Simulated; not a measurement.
Trial structure: [BH4]−, start shape: seesaw.

```xyz
5

B     -0.1208    -0.2093     0.0000
H     -0.1208    -0.2093     1.2084
H     -0.1208    -0.2093    -1.2084
H      1.0876    -0.2093     0.0000
H     -0.7250     0.8372     0.0000
```
Charge -1, spin multiplicity 1.

The numbers are results of PBE/def2-TZVPD, restricted as run, not measurements.

After 7 energy evaluations the energy has fallen by 52.2 kcal/mol and the intended bonds are there, in a shape that is tetrahedral. The end point (Td): minimum.

Final distances B1–H2 1.245 Å, B1–H3 1.245 Å, B1–H4 1.245 Å, B1–H5 1.245 Å; angles at B1 109, 109, 109, 109, 109, 109°.

Bonds are judged by distance (1.2 times the sum of covalent radii, 1.32 for bridging hydrogen, 1.5 where pieces are held stiffly; atoms across a flat four-ring of two O, N, S or halogen bridges, and doubly bridged s-block atoms, are not joined).
